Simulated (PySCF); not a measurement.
PySCF job for C3H7BFN, SMILES B(C(=C)C)(F)N, B3LYP/def2-TZVP. Geometry optimised at B3LYP-D3(BJ)/def2-SVP. This is a generated structure with no PubChem entry under its InChIKey; it may be hypothetical. The values are those of a single conformer.

```python
import numpy as np
from pyscf import gto, scf, dft, lo
from pyscf.data import radii
from pyscf.prop.polarizability import rks as pol

mol = gto.M(
    atom='''
    C     1.33918090   -1.36463441   -0.00000000
    C     0.12511425   -0.78807770   -0.00000000
    C    -1.14225749   -1.60869317    0.00000000
    B     0.02630148    0.77788184    0.00000000
    N    -1.19643460    1.46249274   -0.00000000
    F     1.15584210    1.51571252   -0.00000000
    H     2.25091271   -0.76042285    0.00000000
    H     1.46796616   -2.45364573    0.00000000
    H    -1.76369524   -1.38370154    0.88506973
    H    -1.76369523   -1.38370153   -0.88506974
    H    -0.93853535   -2.69067622   -0.00000000
    H    -2.09448890    0.99798127   -0.00000001
    H    -1.24973426    2.47432723    0.00000001
    ''',
    basis='def2-TZVP',
    charge=0,
    spin=0,
    symmetry=True,
    max_memory=1600,
    verbose=4,
)
mf = dft.RKS(mol, xc='b3lyp').density_fit(auxbasis='def2-universal-jkfit')
mf.grids.level = 3
mf.conv_tol = 1e-10
mf.max_cycle = 100
mf.kernel()
mf.analyze()

dm = mf.make_rdm1()
dma, dmb = (dm[0], dm[1]) if dm.ndim == 3 else (dm / 2, dm / 2)
S, Zs, sl = mol.intor('int1e_ovlp'), mol.atom_charges(), mol.aoslice_by_atom()[:, 2:]
def atom_sum(d, blocks=sl):
    return np.array([d[p0:p1].sum() for p0, p1 in blocks])
pop = {'Mulliken': (atom_sum(np.diag(dma @ S)), atom_sum(np.diag(dmb @ S)))}
for name, c in (('lowdin', lo.orth_ao(mol, 'lowdin', pre_orth_ao=None)), ('meta_lowdin', lo.orth_ao(mol, 'meta_lowdin'))):
    c = S @ c
    pop[name] = (atom_sum(np.diag(c.T @ dma @ c)), atom_sum(np.diag(c.T @ dmb @ c)))
orbo = mf.mo_coeff[:, mf.mo_occ > 0]
c = S @ lo.vec_lowdin(lo.iao.iao(mol, orbo), S)
ref = lo.iao.reference_mol(mol).aoslice_by_atom()[:, 2:]
pop['IAO'] = (atom_sum(np.diag(c.T @ dma @ c), ref), atom_sum(np.diag(c.T @ dmb @ c), ref))
for name, (a, b) in pop.items():
    print(name, 'charges', (Zs - a - b).round(4), 'spin', (a - b).round(4))
PS, RS = (dma + dmb) @ S, (dma - dmb) @ S
mayer = np.array([[(PS[a:b, c:d] * PS[c:d, a:b].T + RS[a:b, c:d] * RS[c:d, a:b].T).sum() for c, d in sl] for a, b in sl])
c = S @ lo.orth_ao(mol, 'lowdin', pre_orth_ao=None)
wa, wb = c.T @ dma @ c, c.T @ dmb @ c
wiberg = np.array([[2 * (wa[a:b, e:f]**2 + wb[a:b, e:f]**2).sum() for e, f in sl] for a, b in sl])
for i in range(mol.natm):
    for j in range(i):
        if max(mayer[i, j], wiberg[i, j]) > 0.1:
            print(f'bond order {mol.atom_symbol(j)}{j + 1}-{mol.atom_symbol(i)}{i + 1}: Mayer {mayer[i, j]:.3f}, Wiberg (Lowdin) {wiberg[i, j]:.3f}')
# multipoles about the centre of nuclear charge
Zn = np.array([gto.charge(mol.atom_pure_symbol(i)) for i in range(mol.natm)])
O = Zn @ mol.atom_coords() / Zn.sum()
R = mol.atom_coords() - O
with mol.with_common_orig(O):
    r, rr = mol.intor('int1e_r'), mol.intor('int1e_rr').reshape(3, 3, mol.nao, mol.nao)
dip = (Zs @ R - np.einsum('xij,ij->x', r, dma + dmb)) * 2.541746473
q2 = np.einsum('a,ax,ay->xy', Zs, R, R) - np.einsum('xyij,ij->xy', rr, dma + dmb)
quad = (1.5 * q2 - 0.5 * np.trace(q2) * np.eye(3)) * 1.3450342
print('dipole / D', dip.round(4), 'traceless quadrupole (Buckingham) / D A', quad.round(4))
# charges fitted to the electrostatic potential on shells of 1.4 to 2.0 van der Waals radii
rv = radii.VDW[Zn]
leb = dft.LebedevGrid.MakeAngularGrid(50)[:, :3]
pts = np.vstack([p for s in (1.4, 1.6, 1.8, 2.0) for i in range(mol.natm) for p in [mol.atom_coord(i) + s * rv[i] * leb]
                 for p in [p[(np.linalg.norm(p[:, None] - mol.atom_coords(), axis=2) >= s * rv - 1e-6).all(1)]]])
A = 1 / np.linalg.norm(pts[:, None] - mol.atom_coords(), axis=2)
V = A @ Zs - np.hstack([np.einsum('gij,ij->g', mol.intor('int1e_grids', grids=p), dma + dmb) for p in np.array_split(pts, 40)])
n = mol.natm
esp = np.linalg.solve(np.block([[A.T @ A, np.ones((n, 1))], [np.ones((1, n)), np.zeros((1, 1))]]), np.r_[A.T @ V, mol.charge])[:n]
print('ESP charges', esp.round(4))
p = pol.Polarizability(mf)
p.max_cycle_cphf = 60
try:
    alpha = p.polarizability()
except RuntimeError as err:
    print('polarisability failed:', err)
```

Program output:

```
PySCF version 2.14.0

[INPUT] verbose = 4
[INPUT] num. atoms = 13
[INPUT] num. electrons = 46
[INPUT] charge = 0
[INPUT] spin (= nelec alpha-beta = 2S) = 0
[INPUT] symmetry True subgroup None
[INPUT] Mole.unit = angstrom
[INPUT] Symbol           X                Y                Z      unit          X                Y                Z       unit  Magmom
[INPUT]  1 C      1.339180900000  -1.364634410000   0.000000000000 AA    2.530685132249  -2.578785295057   0.000000000000 Bohr   0.0
[INPUT]  2 C      0.125114250000  -0.788077700000   0.000000000000 AA    0.236431666780  -1.489251017877   0.000000000000 Bohr   0.0
[INPUT]  3 C     -1.142257490000  -1.608693170000   0.000000000000 AA   -2.158553819833  -3.039989509758   0.000000000000 Bohr   0.0
[INPUT]  4 B      0.026301480000   0.777881840000   0.000000000000 AA    0.049702593871   1.469983634873   0.000000000000 Bohr   0.0
[INPUT]  5 N     -1.196434600000   1.462492740000   0.000000000000 AA   -2.260933719954   2.763710737765   0.000000000000 Bohr   0.0
[INPUT]  6 F      1.155842100000   1.515712520000   0.000000000000 AA    2.184225012242   2.864281546374   0.000000000000 Bohr   0.0
[INPUT]  7 H      2.250912710000  -0.760422850000   0.000000000000 AA    4.253608552203  -1.436990925361   0.000000000000 Bohr   0.0
[INPUT]  8 H      1.467966160000  -2.453645730000   0.000000000000 AA    2.774054002529  -4.636718436409   0.000000000000 Bohr   0.0
[INPUT]  9 H     -1.763695240000  -1.383701540000   0.885069730000 AA   -3.332900970799  -2.614816948739   1.672539390843 Bohr   0.0
[INPUT] 10 H     -1.763695230000  -1.383701530000  -0.885069740000 AA   -3.332900951902  -2.614816929842  -1.672539409740 Bohr   0.0
[INPUT] 11 H     -0.938535350000  -2.690676220000   0.000000000000 AA   -1.773574769723  -5.084641145680   0.000000000000 Bohr   0.0
[INPUT] 12 H     -2.094488900000   0.997981270000  -0.000000010000 AA   -3.958010391942   1.885911277746  -0.000000018897 Bohr   0.0
[INPUT] 13 H     -1.249734260000   2.474327230000   0.000000010000 AA   -2.361655479886   4.675800807254   0.000000018897 Bohr   0.0

nuclear repulsion = 216.956082440584
point group symmetry = Cs
symmetry origin: [-2.05405008e-09  4.10809975e-10 -4.10810029e-10]
symmetry axis x: [ 1.00000000e+00 -2.63737551e-09  2.89956086e-10]
symmetry axis y: [-2.63737551e-09 -1.00000000e+00 -2.13926208e-10]
symmetry axis z: [-2.89956087e-10 -2.13926232e-10  1.00000000e+00]
num. orbitals of irrep A' = 157
num. orbitals of irrep A" = 71
number of shells = 94
number of NR pGTOs = 332
number of NR cGTOs = 228
basis = def2-TZVP
ecp = {}


[settings echo left out]
init E= -298.605620881846
HOMO (A") = -0.309807341690441  LUMO (A") = -0.107379979256053  gap/eV = 5.50833
cycle= 1 E= -298.116745134527  delta_E= 0.489  |g|= 0.681  |ddm|= 2.64
HOMO (A") = -0.195379131220475  LUMO (A") = 0.0269515553157002  gap/eV = 6.04993
cycle= 2 E= -298.047521723915  delta_E= 0.0692  |g|= 0.962  |ddm|= 1.32
HOMO (A") = -0.254010614927642  LUMO (A") = -0.0199632923716523  gap/eV = 6.36875
cycle= 3 E= -298.208084317671  delta_E= -0.161  |g|= 0.0851  |ddm|= 0.858
HOMO (A") = -0.266837779287675  LUMO (A") = -0.0302971228720743  gap/eV = 6.43660
cycle= 4 E= -298.209222800148  delta_E= -0.00114  |g|= 0.0374  |ddm|= 0.083
HOMO (A") = -0.262588785389555  LUMO (A") = -0.0269253005165172  gap/eV = 6.41273
cycle= 5 E= -298.209494778907  delta_E= -0.000272  |g|= 0.00808  |ddm|= 0.0263
HOMO (A") = -0.262439544684171  LUMO (A") = -0.0265717434750133  gap/eV = 6.41829
cycle= 6 E= -298.20950774608  delta_E= -1.3e-05  |g|= 0.00307  |ddm|= 0.00705
HOMO (A") = -0.262654924691176  LUMO (A") = -0.0267686543308044  gap/eV = 6.41879
cycle= 7 E= -298.209509762219  delta_E= -2.02e-06  |g|= 0.000708  |ddm|= 0.00251
HOMO (A") = -0.262635910566949  LUMO (A") = -0.0267702830991871  gap/eV = 6.41823
cycle= 8 E= -298.209509866848  delta_E= -1.05e-07  |g|= 0.000259  |ddm|= 0.000602
HOMO (A") = -0.262630868081888  LUMO (A") = -0.0267643506829658  gap/eV = 6.41825
cycle= 9 E= -298.209509878708  delta_E= -1.19e-08  |g|= 0.000128  |ddm|= 0.000214
HOMO (A") = -0.262634142122558  LUMO (A") = -0.0267644743795633  gap/eV = 6.41834
cycle= 10 E= -298.209509882844  delta_E= -4.14e-09  |g|= 8.84e-06  |ddm|= 8.52e-05
HOMO (A") = -0.262633979395992  LUMO (A") = -0.0267646296995143  gap/eV = 6.41833
cycle= 11 E= -298.20950988286  delta_E= -1.65e-11  |g|= 2.48e-06  |ddm|= 8.78e-06
HOMO (A") = -0.262634360659598  LUMO (A") = -0.0267648745055269  gap/eV = 6.41834
Extra cycle  E= -298.20950988286  delta_E= -1.14e-13  |g|= 2.69e-06  |ddm|= 4.44e-06
converged SCF energy = -298.20950988286
**** SCF Summaries ****
Total Energy =                        -298.209509882860402
Nuclear Repulsion Energy =             216.956082440583970
One-electron Energy =                 -836.261706520121152
Two-electron Energy =                  321.096114196676751
Two-electron Coulomb Energy =          361.519996328674893
DFT Exchange-Correlation Energy =      -40.423882131998141
[...]
pop of  2 C 3py           0.00232
pop of  2 C 3pz           0.00195
pop of  2 C 4px           0.00056
pop of  2 C 4py           0.00048
pop of  2 C 4pz           0.00007
pop of  2 C 3dxy          0.00107
pop of  2 C 3dyz          0.00049
pop of  2 C 3dz^2         0.00087
pop of  2 C 3dxz          0.00130
pop of  2 C 3dx2-y2       0.00071
pop of  2 C 4dxy          0.00011
pop of  2 C 4dyz          0.00004
pop of  2 C 4dz^2         0.00018
pop of  2 C 4dxz          0.00019
pop of  2 C 4dx2-y2       0.00048
pop of  2 C 4f-3          0.00063
pop of  2 C 4f-2          0.00006
pop of  2 C 4f-1          0.00024
pop of  2 C 4f+0          0.00002
pop of  2 C 4f+1          0.00108
pop of  2 C 4f+2          0.00004
pop of  2 C 4f+3          0.00014
pop of  3 B 1s            1.99964
pop of  3 B 2s            0.69673
pop of  3 B 3s            0.00655
pop of  3 B 4s            0.00038
pop of  3 B 5s            0.00085
pop of  3 B 2px           0.58656
pop of  3 B 2py           0.74748
pop of  3 B 2pz           0.51200
pop of  3 B 3px           0.01415
pop of  3 B 3py           0.01237
pop of  3 B 3pz           0.00132
pop of  3 B 4px           0.00236
pop of  3 B 4py           0.00133
pop of  3 B 4pz           0.00054
pop of  3 B 3dxy          0.00126
pop of  3 B 3dyz          0.00190
pop of  3 B 3dz^2         0.00097
pop of  3 B 3dxz          0.00582
pop of  3 B 3dx2-y2       0.00298
pop of  3 B 4dxy          0.00140
pop of  3 B 4dyz          0.00010
pop of  3 B 4dz^2         0.00007
pop of  3 B 4dxz          0.00027
pop of  3 B 4dx2-y2       0.00064
pop of  3 B 4f-3          0.00048
pop of  3 B 4f-2          0.00014
pop of  3 B 4f-1          0.00056
pop of  3 B 4f+0          0.00049
pop of  3 B 4f+1          0.00052
pop of  3 B 4f+2          0.00006
pop of  3 B 4f+3          0.00042
pop of  4 N 1s            1.99991
pop of  4 N 2s            1.23893
pop of  4 N 3s            0.00210
pop of  4 N 4s            0.00108
pop of  4 N 5s            0.00003
pop of  4 N 2px           1.29646
pop of  4 N 2py           1.25165
pop of  4 N 2pz           1.65953
pop of  4 N 3px           0.00183
pop of  4 N 3py           0.00197
pop of  4 N 3pz           0.01568
pop of  4 N 4px           0.00050
pop of  4 N 4py           0.00065
pop of  4 N 4pz           0.00049
pop of  4 N 3dxy          0.00116
pop of  4 N 3dyz          0.00005
pop of  4 N 3dz^2         0.00284
pop of  4 N 3dxz          0.00002
pop of  4 N 3dx2-y2       0.00107
pop of  4 N 4dxy          0.00010
pop of  4 N 4dyz          0.00003
pop of  4 N 4dz^2         0.00022
pop of  4 N 4dxz          0.00006
pop of  4 N 4dx2-y2       0.00020
pop of  4 N 4f-3          0.00123
pop of  4 N 4f-2          0.00001
pop of  4 N 4f-1          0.00044
pop of  4 N 4f+0          0.00033
pop of  4 N 4f+1          0.00047
pop of  4 N 4f+2          0.00001
pop of  4 N 4f+3          0.00005
pop of  5 F 1s            1.99996
pop of  5 F 2s            1.77576
pop of  5 F 3s            0.00282
pop of  5 F 4s            0.00078
pop of  5 F 5s            0.00001
pop of  5 F 2px           1.79201
pop of  5 F 2py           1.87354
pop of  5 F 2pz           1.87058
pop of  5 F 3px           0.00138
pop of  5 F 3py           0.00282
pop of  5 F 3pz           0.00136
pop of  5 F 4px           0.00024
pop of  5 F 4py           0.00016
pop of  5 F 4pz           0.00015
pop of  5 F 3dxy          0.00298
pop of  5 F 3dyz          0.00043
pop of  5 F 3dz^2         0.00111
pop of  5 F 3dxz          0.00095
pop of  5 F 3dx2-y2       0.00141
pop of  5 F 4dxy          0.00045
pop of  5 F 4dyz          0.00005
pop of  5 F 4dz^2         0.00018
pop of  5 F 4dxz          0.00009
pop of  5 F 4dx2-y2       0.00016
pop of  5 F 4f-3          0.00017
pop of  5 F 4f-2          0.00004
pop of  5 F 4f-1          0.00003
pop of  5 F 4f+0          0.00002
pop of  5 F 4f+1          0.00006
pop of  5 F 4f+2          0.00001
pop of  5 F 4f+3          0.00005
pop of  6 H 1s            0.86901
pop of  6 H 2s            0.00537
pop of  6 H 3s            0.00283
pop of  6 H 2px           0.00058
pop of  6 H 2py           0.00032
pop of  6 H 2pz           0.00020
pop of  7 H 1s            0.88456
pop of  7 H 2s            0.00449
pop of  7 H 3s            0.00254
pop of  7 H 2px           0.00006
pop of  7 H 2py           0.00078
pop of  7 H 2pz           0.00020
pop of  8 H 1s            0.88420
pop of  8 H 2s            0.00365
pop of  8 H 3s            0.00238
pop of  8 H 2px           0.00026
pop of  8 H 2py           0.00007
pop of  8 H 2pz           0.00049
pop of  9 H 1s            0.88420
pop of  9 H 2s            0.00365
pop of  9 H 3s            0.00238
pop of  9 H 2px           0.00026
pop of  9 H 2py           0.00007
pop of  9 H 2pz           0.00049
pop of  10 H 1s           0.88304
pop of  10 H 2s           0.00385
pop of  10 H 3s           0.00237
pop of  10 H 2px          0.00005
pop of  10 H 2py          0.00064
pop of  10 H 2pz          0.00002
pop of  11 H 1s           0.74399
pop of  11 H 2s           0.00502
pop of  11 H 3s           0.00417
pop of  11 H 2px          0.00052
pop of  11 H 2py          0.00017
pop of  11 H 2pz          0.00139
pop of  12 H 1s           0.74471
pop of  12 H 2s           0.00635
pop of  12 H 3s           0.00431
pop of  12 H 2px          0.00003
pop of  12 H 2py          0.00061
pop of  12 H 2pz          0.00128
 [note: PySCF takes these on meta-Lowdin orbitals]
 ** Mulliken atomic charges  **
charge of    0C =     -0.22566
charge of    1C =     -0.08760
charge of    2C =     -0.32198
charge of    3B =      0.39963
charge of    4N =     -0.47909
charge of    5F =     -0.32975
charge of    6H =      0.12170
charge of    7H =      0.10737
charge of    8H =      0.10895
charge of    9H =      0.10895
charge of   10H =      0.11003
charge of   11H =      0.24474
charge of   12H =      0.24272
Dipole moment(X, Y, Z, Debye): -2.27681, -0.18074, -0.00000
Mulliken charges [-0.2496 -0.0248 -0.3899  0.3846 -0.472  -0.2928  0.1292  0.1039  0.119
  0.119   0.1097  0.2324  0.2313] spin [0. 0. 0. 0. 0. 0. 0. 0. 0. 0. 0. 0. 0.]
lowdin charges [-0.1364 -0.1544 -0.2586 -0.8024  0.0606  0.293   0.1334  0.1197  0.1274
  0.1274  0.1245  0.1824  0.1833] spin [0. 0. 0. 0. 0. 0. 0. 0. 0. 0. 0. 0. 0.]
meta_lowdin charges [-0.2257 -0.0876 -0.322   0.3996 -0.4791 -0.3297  0.1217  0.1074  0.1089
  0.1089  0.11    0.2447  0.2427] spin [0. 0. 0. 0. 0. 0. 0. 0. 0. 0. 0. 0. 0.]
IAO charges [-0.2757 -0.1344 -0.4033  0.5027 -0.5922 -0.3517  0.1504  0.1355  0.1367
  0.1367  0.139   0.2788  0.2774] spin [0. 0. 0. 0. 0. 0. 0. 0. 0. 0. 0. 0. 0.]
bond order C1-C2: Mayer 1.833, Wiberg (Lowdin) 1.982
bond order C1-C3: Mayer 0.033, Wiberg (Lowdin) 0.221
bond order C2-C3: Mayer 0.883, Wiberg (Lowdin) 1.211
bond order C1-B4: Mayer 0.060, Wiberg (Lowdin) 0.329
bond order C2-B4: Mayer 1.024, Wiberg (Lowdin) 1.094
bond order C3-B4: Mayer -0.004, Wiberg (Lowdin) 0.175
bond order C2-N5: Mayer -0.013, Wiberg (Lowdin) 0.122
bond order B4-N5: Mayer 1.343, Wiberg (Lowdin) 1.818
bond order B4-F6: Mayer 1.107, Wiberg (Lowdin) 1.972
bond order C1-H7: Mayer 0.959, Wiberg (Lowdin) 0.877
bond order C2-H7: Mayer 0.002, Wiberg (Lowdin) 0.110
bond order C1-H8: Mayer 0.956, Wiberg (Lowdin) 0.888
bond order C2-H8: Mayer 0.002, Wiberg (Lowdin) 0.110
bond order C3-H9: Mayer 0.968, Wiberg (Lowdin) 0.891
bond order C3-H10: Mayer 0.968, Wiberg (Lowdin) 0.891
bond order C3-H11: Mayer 0.974, Wiberg (Lowdin) 0.895
bond order B4-H12: Mayer 0.021, Wiberg (Lowdin) 0.131
bond order N5-H12: Mayer 0.918, Wiberg (Lowdin) 0.895
bond order B4-H13: Mayer 0.024, Wiberg (Lowdin) 0.133
bond order N5-H13: Mayer 0.913, Wiberg (Lowdin) 0.895
dipole / D [-2.2768 -0.1807 -0.    ] traceless quadrupole (Buckingham) / D A [[ 2.3382 -6.0695  0.    ]
 [-6.0695  2.2916  0.    ]
 [ 0.      0.     -4.6298]]
ESP charges [-0.5684  0.2053 -0.4951  0.5488 -1.007  -0.2933  0.189   0.2086  0.1273
  0.1273  0.1464  0.3892  0.4217]
Isotropic polarizability 59.1580401531
Polarizability anisotropy 27.2966702502
```

The calculation finished and met its thresholds. The polarizabilities are in bohr³. The printed anisotropy is formed from the diagonal elements alone (71.50, 64.57, 41.41) and leaves out the xy element of −9.22, so it depends on the axes and is smaller than the true, rotation-invariant anisotropy.
